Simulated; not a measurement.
The aim was a calculation of C3H9BO3, charge +1, doublet, at a GFN2-xTB geometry (a state made from the parent by changing its charge; the spin is typed, not shown lowest) with CCSD/STO-3G.

The input:
Input:
```yaml
crystal:
  periodic: [false, false, false]
  atoms:
    - {symbol: B, position_ang: [0.00567934, -0.00429445, 0.00143635]}
    - {symbol: O, position_ang: [0.81387960, 0.96705062, 0.51017150]}
    - {symbol: C, position_ang: [0.83120986, 2.30819714, 0.14169848]}
    - {symbol: H, position_ang: [0.66266147, 2.91315135, 1.04456416]}
    - {symbol: H, position_ang: [1.84844245, 2.55815838, -0.19393716]}
    - {symbol: H, position_ang: [0.09777583, 2.54491792, -0.62957265]}
    - {symbol: O, position_ang: [0.10173792, -1.28178914, 0.46415876]}
    - {symbol: C, position_ang: [0.97107655, -1.74423266, 1.44674937]}
    - {symbol: H, position_ang: [0.37109627, -2.20133857, 2.24727767]}
    - {symbol: H, position_ang: [1.56503160, -2.56514410, 1.01911883]}
    - {symbol: H, position_ang: [1.61702603, -0.96049626, 1.84334560]}
    - {symbol: O, position_ang: [-0.89861146, 0.30188995, -0.97023060]}
    - {symbol: C, position_ang: [-1.78464909, -0.57682729, -1.58448765]}
    - {symbol: H, position_ang: [-1.70271370, -1.59547004, -1.20438019]}
    - {symbol: H, position_ang: [-2.80373653, -0.18643051, -1.44793124]}
    - {symbol: H, position_ang: [-1.60112840, -0.54629458, -2.66856327]}
basis:
  gaussian:
    orbitals: STO-3G
total_charge: 1
magnetization: {spin_polarized: true, initial_magnetization: 2}
correlation: {method: ccsd}
```

What the program printed (banner, timings and long lists left out):

```
Error: a molecule whose nuclei and cores have a total charge of 56 cannot have a net charge of 1 together with 2 unpaired electrons
```

Why isn't this the intended calculation, and what should change?

initial_magnetization was given the multiplicity, not the unpaired electrons. The program stops before any SCF cycle: `Error: a molecule whose nuclei and cores have a total charge of 56 cannot have a net charge of 1 together with 2 unpaired electrons`. Mend: 1.
```diff
 total_charge: 1
-magnetization: {spin_polarized: true, initial_magnetization: 2}
+magnetization: {spin_polarized: true, initial_magnetization: 1}
 correlation: {method: ccsd}
```
The mended run converges to -363.66629 Eh.
